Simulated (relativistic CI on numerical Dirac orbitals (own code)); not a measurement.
Level scheme of Mt

Method of calculation: Dirac-Coulomb-Breit CI, orbitals from a KLI potential per configuration, a model potential for QED, valence Slater integrals scaled by 0.85, P86 correlation energy added to each configuration (own radial code, finite nucleus).

Configuration list (outside the closed core [Rn] 5f14): 6d7.7s2, 6d8.7s, 6d9, 6d7.7s.7p, 6d6.7s2.7p, 6d7.7s.7d, 6d8.7p, 6d6.7s2.8s, 6d7.7s.8s, 6d6.7s2.8p, 6d8.7d, 6d6.7s2.9s, 6d6.7s2.6f, 6d6.7s2.9p, 6d7.7p2, 6d6.7p3, 6d6.7p2.8s. Double excitations out of closed p, d and f shells are left out; levels of such configurations are missing from the list, as are those of other unlisted configurations, and high levels can miss mixing partners. These lack a partner that the ground configuration has and come out too high: 6d6.7s2.8p, 6d6.7s2.9s, 6d6.7s2.6f, 6d6.7s2.9p.

The lowest level is 6d7.7s2 4F_9/2, with 72 % of that term; Hund's rules for 6d7.7s2 give 4F with J = 9/2, in agreement.

```csv
No.,Configuration,Term,J,E (eV),%,Landé g,Lifetime (s)
1,6d7.7s2,4F,9/2,0.0000,72,1.270,
2,6d7.7s2,2P,3/2,0.5596,48,1.204,
3,6d7.7s2,2D,5/2,1.0052,43,1.202,1.31e+01
4,6d7.7s2,4F,7/2,1.4255,89,1.210,2.35e-02
5,6d6.7s2.7p,4D°,7/2,1.8013,25,1.436,
6,6d7.7s2,4F,3/2,1.9952,43,0.907,3.02e-02
7,6d6.7s2.7p,4P°,3/2,2.0741,24,1.489,
8,6d7.7s2,2G,9/2,2.1049,43,1.109,1.42e-02
9,6d6.7s2.7p,4F°,9/2,2.1407,29,1.332,
10,6d7.7s2,2P,1/2,2.1510,53,1.421,2.67e-02
11,6d7.7s2,4P,5/2,2.2321,65,1.418,8.64e-03
12,6d6.7s2.7p,4D°,5/2,2.2514,24,1.259,
13,6d7.7s2,2H,11/2,2.7911,98,1.091,
14,6d7.7s2,2G,7/2,2.8064,60,0.985,
15,6d8.7s,4F,9/2,2.8530,93,1.317,
16,6d6.7s2.7p,6D°,5/2,2.9431,42,1.531,
17,6d7.7s.7p,6D°,9/2,3.0501,34,1.397,8.31e-07
18,6d6.7s2.7p,2P°,1/2,3.1653,24,1.676,
19,6d6.7s2.7p,6F°,1/2,3.2181,34,0.557,
20,6d7.7s2,4F,5/2,3.2284,31,1.205,
21,6d6.7s2.7p,6F°,7/2,3.3209,29,1.270,
22,6d7.7s2,2F,5/2,3.4079,72,0.924,
23,6d6.7s2.7p,4D°,3/2,3.4507,32,1.126,
24,6d7.7s2,4P,3/2,3.4572,38,1.108,
25,6d8.7s,4F,7/2,3.4698,52,1.157,
26,6d7.7s.7p,6F°,11/2,3.6696,27,1.307,5.73e-07
27,6d6.7s2.7p,2G°,7/2,3.6809,17,1.198,
28,6d6.7s2.7p,6D°,9/2,3.7821,18,1.130,
29,6d7.7s2,4P,1/2,3.8307,60,1.913,
30,6d6.7s2.7p,4P°,5/2,3.9380,31,1.302,
31,6d6.7s2.7p,6D°,3/2,4.0408,30,1.561,9.44e-07
32,6d6.7s2.7p,6F°,11/2,4.0646,42,1.311,6.62e-07
33,6d6.7s2.7p,4F°,9/2,4.1121,31,1.250,2.05e-07
34,6d6.7s2.7p,2F°,5/2,4.1359,19,1.016,7.55e-07
35,6d8.7s,4P,5/2,4.1422,43,1.348,
36,6d6.7s2.7p,4D°,7/2,4.1482,25,1.339,
37,6d8.7s,2D,3/2,4.2160,31,0.939,
38,6d7.7s2,2H,9/2,4.2568,65,0.984,9.34e-04
39,6d8.7s,4F,7/2,4.2959,40,1.146,
40,6d6.7s2.7p,2P°,1/2,4.2980,21,1.187,1.96e-07
41,6d6.7s2.7p,4D°,7/2,4.3728,18,1.265,
42,6d6.7s2.7p,2D°,5/2,4.3751,20,1.200,4.74e-07
43,6d6.7s2.7p,4P°,3/2,4.3856,14,1.301,2.73e-07
44,6d6.7s2.7p,4H°,11/2,4.3944,24,1.147,
45,6d6.7s2.7p,4F°,9/2,4.4117,32,1.258,8.54e-08
46,6d7.7s2,2D,3/2,4.4857,72,0.834,
47,6d6.7s2.7p,2I°,13/2,4.5012,33,1.107,
48,6d7.7s.7p,6F°,5/2,4.5068,19,1.348,4.81e-07
49,6d6.7s2.7p,2G°,7/2,4.5780,14,1.181,1.02e-07
50,6d8.7s,4F,5/2,4.6266,73,1.145,
51,6d6.7s2.7p,4D°,7/2,4.6282,28,1.280,2.30e-08
52,6d6.7s2.7p,6D°,3/2,4.6778,13,1.513,9.24e-07
53,6d6.7s2.7p,6F°,5/2,4.7213,20,1.318,8.92e-08
54,6d7.7s.7p,4D°,1/2,4.8091,18,0.933,5.18e-07
55,6d7.7s.7p,4D°,3/2,4.8279,20,1.095,
56,6d6.7s2.7p,2D°,5/2,4.8394,18,1.288,3.23e-08
57,6d7.7s.7p,4F°,7/2,4.8618,17,1.213,7.74e-07
58,6d8.7s,4P,1/2,4.9121,79,2.528,
59,6d6.7s2.7p,4G°,11/2,4.9553,29,1.249,6.65e-08
60,6d7.7s.7p,6G°,9/2,4.9573,18,1.213,1.55e-07
61,6d6.7s2.7p,4F°,3/2,4.9782,25,0.997,4.03e-08
62,6d6.7s2.7p,4D°,1/2,4.9958,47,0.429,
63,6d7.7s.7p,4D°,3/2,5.0358,17,1.256,5.22e-08
64,6d6.7s2.7p,4D°,7/2,5.0741,15,1.281,2.58e-08
65,6d7.7s.7p,6D°,5/2,5.0873,17,1.446,
66,6d6.7s2.7p,4F°,9/2,5.1212,14,1.150,
67,6d8.7s,4P,3/2,5.1735,81,1.520,
68,6d7.7s.7p,6S°,5/2,5.2064,18,1.454,
69,6d7.7s.7p,6G°,13/2,5.2794,76,1.345,
70,6d7.7s.7p,6G°,5/2,5.3511,18,0.987,3.20e-07
```

Energies count from the lowest computed level; ° marks odd parity; lifetimes are radiative, by E1, M1, E2 decay to levels of this space only; some are left blank where a channel outside the calculation adds to the decay or the decay crosses a small, uncertain gap.

The mean weight of the leading LS term, summed over parents, in these 70 levels is 37 %, and that of the leading jj configuration (from the same eigenvectors) 57 %, so jj coupling describes them better and the LS labels are nominal.

For a near-neutral ion this model can misplace configurations by up to about 10,000 cm⁻¹ (more where the count of f electrons changes) and terms by 10 to 25 % of their spread. Rates follow the energies as ν³ (E1, M1) or ν⁵ (E2), so they and the lifetimes can be off by large factors. The fine structure of a lone outer electron comes out too small, for d and f at times inverted, and misplaced configurations move strength between like terms.

LS names give the leading component of a level, which can be under half, so a name can repeat, a term be missing and a line seem to break the LS rules.

The calculation behind this took 3.8 s of wall time on one thread of Arm Neoverse V2. The host was shared with other jobs.
